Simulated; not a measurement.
Two isomers of CH7NOSi2: A = `N[SiH2]C1O[SiH2]1`, B = `C=N[SiH2][SiH2]O`.

Program: an electronic-structure code. Geometries: PBE0-D4/def2-TZVP. ΔE: electronic, gas phase. CCSD(T)/CBS adds triple-zeta CCSD(T) − MP2 to the extrapolated MP2 energy (def2 sets, frozen cores). Functionals use def2-TZVPP. B3LYP here is the variant with VWN-RPA as its local correlation; programs differ in this. One conformer a species, not always the lowest.

Question: Which isomer does CCSD(T)/CBS put lower? Give the gap. (An estimate is asked.)

Answer: the program gave: B, by 10.9 kcal/mol.

Question: Give E(B) − E(A) in kcal/mol with BLYP-D4, B3LYP, LDA (SPW92), CCSD(T)/def2-TZVPP, CCSD(T)/def2-SVP, PBE-D4, HF/def2-TZVPP. (Best estimate.)

Answer: the program gave: BLYP-D4 -14.5, B3LYP -13.7, LDA (SPW92) -6.7, CCSD(T)/def2-TZVPP -12.1, CCSD(T)/def2-SVP -17.0, PBE-D4 -11.0, HF/def2-TZVPP -18.6. None reverses the order clearly.

Question: Does the order hold for the free energy at 298.15 K (harmonic terms from PBE0-D4)? (Estimate.)

Answer: the program gave: Yes: G(B) − G(A) = -12.3 kcal/mol, for one conformer each. Modes under 60 cm⁻¹, often nearly free rotors, make the harmonic entropy too high.

Largest T1 diagnostic: 0.013.

Leaving LDA and LC-ωPBE aside and taking each functional with its dispersion term where it has one, the values, not all of them listed here, spread over 5.0 kcal/mol, from BLYP-D4 to ωB97M-V. LDA lies +4.2 kcal/mol from PBE without D4. In def2-TZVPP, CCSD(T) changes the Hartree–Fock value by +6.5 kcal/mol (the triples alone add +0.5 kcal/mol) and MP2 changes it by +9.5 kcal/mol.

Wall-clock times of runs on species here (12 atoms): BLYP-D4/def2-TZVPP single point (2 runs), 2.4 to 2.5 s each; PBE0-D4/def2-TZVPP single point (2 runs), 3 to 3.6 s each; wB97M-V/def2-TZVPP single point (2 runs), 11 to 13 s each; PBE0-D4/def2-TZVP vibrational analysis (2 runs), 3 to 10 min each. They ran on 4 threads of Arm Neoverse V1 or Arm Neoverse V2 (where recorded). Some hosts were shared, so the times are rough. The program was a development build.
